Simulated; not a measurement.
`CC#[N+][Cu-][SH]`. The species carries charge 0 and has multiplicity 1. For Cu the d shell is correlated and the shells below it are frozen. Scalar relativity is left out up to krypton.

```csv
atom,x (Å),y (Å),z (Å)
C1,0.0866,-0.4243,2.2585
C2,-0.0344,-0.1131,0.8546
N3,-0.1313,0.1355,-0.2603
Cu4,-0.2900,0.5438,-2.0625
S5,-0.5199,1.0464,-4.1174
H6,0.7698,0.2794,2.7370
H7,-0.8916,-0.3549,2.7374
H8,0.4728,-1.4376,2.3812
H9,0.5379,0.3248,-4.5285
```

Task: Give the diagnostics of a CCSD(T)/def2-TZVPP run (frozen core, the Gaussian-basis code of the program). (An estimate is asked.)

Result: The calculation gave: T1 = 0.0224, largest single amplitude 0.039, largest double 0.038, (T) share of the correlation energy 4.7 %, 14 CCSD cycles. The RHF solution is stable towards an unrestricted one. T1 lies over the customary mark of 0.02 for closed shells; compounds of d metals often pass it without a breakdown.
